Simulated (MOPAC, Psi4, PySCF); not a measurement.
Intermolecular potential of F2 ··· F2 (SMILES FF and FF), singlet. Monomers: optimised at B3LYP-D3(BJ) (def2-TZVP), held rigid. Orientation: lowest of the rigid-body minima from ten starts at GFN2-xTB. Only R, the distance of the centres of mass, is varied, so the lowest point isn't the relaxed dimer.

Methods: AM1, restricted, heats of formation (MOPAC); RKS-B3LYP/6-31G* = restricted B3LYP/6-31G*, spherical d, no counterpoise correction (PySCF 2.14.0); RHF/LANL2DZ = restricted Hartree-Fock/LANL2DZ, no counterpoise correction (PySCF); CCSD(T)/aug-cc-pVDZ = Psi4 1.11 with DF-CCSD(T)/aug-cc-pVDZ, frozen core, counterpoise-corrected.

Interaction energies in kJ/mol; the last columns give the difference from CCSD(T):

```json
[
 {"R / Å": "3.03", "AM1": "-0.83", "RKS-B3LYP/6-31G*": "0.12", "RHF/LANL2DZ": "10.42", "CCSD(T)/aug-cc-pVDZ": "7.18", "AM1 − CCSD(T)/aug-cc-pVDZ": "-8.01", "RKS-B3LYP/6-31G* − CCSD(T)/aug-cc-pVDZ": "-7.06", "RHF/LANL2DZ − CCSD(T)/aug-cc-pVDZ": "3.25"},
 {"R / Å": "3.24", "AM1": "-0.76", "RKS-B3LYP/6-31G*": "-3.07", "RHF/LANL2DZ": "3.83", "CCSD(T)/aug-cc-pVDZ": "1.29", "AM1 − CCSD(T)/aug-cc-pVDZ": "-2.06", "RKS-B3LYP/6-31G* − CCSD(T)/aug-cc-pVDZ": "-4.37", "RHF/LANL2DZ − CCSD(T)/aug-cc-pVDZ": "2.54"},
 {"R / Å": "3.49", "AM1": "-0.45", "RKS-B3LYP/6-31G*": "-2.51", "RHF/LANL2DZ": "1.01", "CCSD(T)/aug-cc-pVDZ": "-0.73", "AM1 − CCSD(T)/aug-cc-pVDZ": "0.28", "RKS-B3LYP/6-31G* − CCSD(T)/aug-cc-pVDZ": "-1.78", "RHF/LANL2DZ − CCSD(T)/aug-cc-pVDZ": "1.73"},
 {"R / Å": "3.66", "AM1": "-0.30", "RKS-B3LYP/6-31G*": "-1.58", "RHF/LANL2DZ": "0.29", "CCSD(T)/aug-cc-pVDZ": "-1.01", "AM1 − CCSD(T)/aug-cc-pVDZ": "0.70", "RKS-B3LYP/6-31G* − CCSD(T)/aug-cc-pVDZ": "-0.57", "RHF/LANL2DZ − CCSD(T)/aug-cc-pVDZ": "1.30"},
 {"R / Å": "3.86", "AM1": "-0.20", "RKS-B3LYP/6-31G*": "-0.73", "RHF/LANL2DZ": "-0.03", "CCSD(T)/aug-cc-pVDZ": "-0.98", "AM1 − CCSD(T)/aug-cc-pVDZ": "0.78", "RKS-B3LYP/6-31G* − CCSD(T)/aug-cc-pVDZ": "0.25", "RHF/LANL2DZ − CCSD(T)/aug-cc-pVDZ": "0.94"},
 {"R / Å": "4.07", "AM1": "-0.14", "RKS-B3LYP/6-31G*": "-0.26", "RHF/LANL2DZ": "-0.10", "CCSD(T)/aug-cc-pVDZ": "-0.82", "AM1 − CCSD(T)/aug-cc-pVDZ": "0.68", "RKS-B3LYP/6-31G* − CCSD(T)/aug-cc-pVDZ": "0.56", "RHF/LANL2DZ − CCSD(T)/aug-cc-pVDZ": "0.72"},
 {"R / Å": "4.36", "AM1": "-0.09", "RKS-B3LYP/6-31G*": "-0.05", "RHF/LANL2DZ": "-0.06", "CCSD(T)/aug-cc-pVDZ": "-0.59", "AM1 − CCSD(T)/aug-cc-pVDZ": "0.50", "RKS-B3LYP/6-31G* − CCSD(T)/aug-cc-pVDZ": "0.54", "RHF/LANL2DZ − CCSD(T)/aug-cc-pVDZ": "0.53"},
 {"R / Å": "4.70", "AM1": "-0.05", "RKS-B3LYP/6-31G*": "-0.03", "RHF/LANL2DZ": "-0.01", "CCSD(T)/aug-cc-pVDZ": "-0.39", "AM1 − CCSD(T)/aug-cc-pVDZ": "0.33", "RKS-B3LYP/6-31G* − CCSD(T)/aug-cc-pVDZ": "0.36", "RHF/LANL2DZ − CCSD(T)/aug-cc-pVDZ": "0.38"},
 {"R / Å": "5.15", "AM1": "-0.03", "RKS-B3LYP/6-31G*": "-0.03", "RHF/LANL2DZ": "0.00", "CCSD(T)/aug-cc-pVDZ": "-0.22", "AM1 − CCSD(T)/aug-cc-pVDZ": "0.19", "RKS-B3LYP/6-31G* − CCSD(T)/aug-cc-pVDZ": "0.20", "RHF/LANL2DZ − CCSD(T)/aug-cc-pVDZ": "0.23"},
 {"R / Å": "5.83", "AM1": "-0.01", "RKS-B3LYP/6-31G*": "-0.01", "RHF/LANL2DZ": "0.00", "CCSD(T)/aug-cc-pVDZ": "-0.11", "AM1 − CCSD(T)/aug-cc-pVDZ": "0.09", "RKS-B3LYP/6-31G* − CCSD(T)/aug-cc-pVDZ": "0.09", "RHF/LANL2DZ − CCSD(T)/aug-cc-pVDZ": "0.11"},
 {"R / Å": "6.88", "AM1": "-0.01", "RKS-B3LYP/6-31G*": "0.00", "RHF/LANL2DZ": "0.00", "CCSD(T)/aug-cc-pVDZ": "-0.04", "AM1 − CCSD(T)/aug-cc-pVDZ": "0.03", "RKS-B3LYP/6-31G* − CCSD(T)/aug-cc-pVDZ": "0.04", "RHF/LANL2DZ − CCSD(T)/aug-cc-pVDZ": "0.04"},
 {"R / Å": "8.16", "AM1": "0.00", "RKS-B3LYP/6-31G*": "0.00", "RHF/LANL2DZ": "0.00", "CCSD(T)/aug-cc-pVDZ": "-0.01", "AM1 − CCSD(T)/aug-cc-pVDZ": "0.01", "RKS-B3LYP/6-31G* − CCSD(T)/aug-cc-pVDZ": "0.02", "RHF/LANL2DZ − CCSD(T)/aug-cc-pVDZ": "0.01"}
]
```

AM1 is furthest from CCSD(T)/aug-cc-pVDZ at 3.03 (-8.01 kJ/mol, below); its mean absolute difference over the points is 1.14 kJ/mol.

RKS-B3LYP/6-31G* is furthest from CCSD(T)/aug-cc-pVDZ at 3.03 (-7.06 kJ/mol, below); its mean absolute difference over the points is 1.32 kJ/mol.

RHF/LANL2DZ is furthest from CCSD(T)/aug-cc-pVDZ at 3.03 (3.25 kJ/mol, above); its mean absolute difference over the points is 0.98 kJ/mol.
